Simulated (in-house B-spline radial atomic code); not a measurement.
Ra. Computed with a B-spline radial atomic code. Model: non-relativistic spherical atom: semilocal Troullier-Martins pseudo-atom, one channel per l, against all electrons, high spin, G0W0 and RPA with empty states to l = 8, local potential for every l without a channel, a model core (radius 0 = none) keeps its share of the functional.

The core holds an angular momentum without a channel of its own, so the local potential lets valence electrons into it.

Without relativity these are model numbers for so heavy an element.

What the tables leave out is listed at the end.

The pseudopotential gives back the lowest level of each angular momentum of its own functional in the configuration it was made in; a second state of the same l is only approximately right. Exact exchange, RPA and GW see the smooth pseudo-orbitals and miss the exchange with the core, for which the functional's share stands in. The column with an uncorrelated core keeps all orbitals and exact exchange, and so separates missing core correlation from pseudisation. Only the three outermost levels and the lowest empty one were computed. RPA here is direct RPA, with no exchange kernel, and its energies carry an (l + 1/2)⁻⁴ tail. A hybrid on a potential with a model core restores only its own semilocal share of the core's exchange.

Command:
```bash
python run_psgw.py task.json out
```
Settings (lengths in bohr, energies in hartree):
```
Z                      88
electrons              88
configuration          [Rn] 7s2
generated_in           [Rn] 7s2
functional             pbe,pbe
core_shells            13
radius_factor          1.3
core_correction        True
ion_configuration      [Rn] 7s1
```

Time taken, with all properties: 99 s on 1 thread of Intel(R) Xeon(R) Platinum 8259CL CPU @ 2.50GHz (Skylake/Cascade Lake), on a shared host.

Given: made with PBE; model core radius 1.413 bohr; local radius 2.411 bohr; mean-field start PBE0.

Valence shells of the generating configuration: 6s, 6p, 7s.

Channel: s 2.237, p 2.482, d 3.4 (radii in bohr).

Computed: largest level miss in the spin-unpolarised generating configuration 0.077 eV; valence RPA correlation energy all-electron orbitals -0.39533 hartree; valence RPA correlation energy pseudo -0.42685 hartree; ionisation by mean-field all-electron 4.7245 eV; ionisation by mean-field pseudo minus all 0.069 eV; ionisation by RPA all-electron 5.0538 eV; ionisation by RPA pseudo minus all 0.068 eV.

```json
{"level": "7s", "occupied": "1", "mean-field all-electron (eV)": "-3.4204", "mean-field pseudo minus all (eV)": "-0.06", "G0W0 all-electron (eV)": "-4.9747", "G0W0 uncorrelated core minus all (eV)": "0.063", "G0W0 pseudo minus all (eV)": "-0.058", "exchange self-energy all-electron (eV)": "-5.7707", "exchange self-energy pseudo (eV)": "-5.2956"}
{"level": "6d (empty)", "occupied": "0", "mean-field all-electron (eV)": "-1.8296", "mean-field pseudo minus all (eV)": "-0.152", "G0W0 all-electron (eV)": "-0.83453", "G0W0 uncorrelated core minus all (eV)": "0.068", "G0W0 pseudo minus all (eV)": "-0.146", "exchange self-energy all-electron (eV)": "-4.2234", "exchange self-energy pseudo (eV)": "-3.2093"}
```

Task: What is the all-electron RPA polarisability, core included?

Result: 201.33 bohr³.

Task: What is the pseudo-atom RPA polarisability?

Result: 197.36 bohr³.

Among the listed levels the largest G0W0 shift of the pseudo-atom is -0.15 eV, for 6d (empty) on the PBE0 start, while leaving the core uncorrelated moves that level by +0.07 eV. The rest, -0.21 eV, comes from pseudisation and the lost core exchange. Not in the tables (levels of low weight, unsolved or above zero; the highest and the empty levels are kept at any weight): the PBE start was refused, since an empty level lay at or below an occupied one; on PBE0 the G0W0 levels 6p (pseudo minus all +0.16 eV, weights 0.42 and 0.40), 6s (pseudo minus all +0.64 eV, weights 0.53 and 0.29); no Hartree-Fock pseudo-atom is run with a model core.
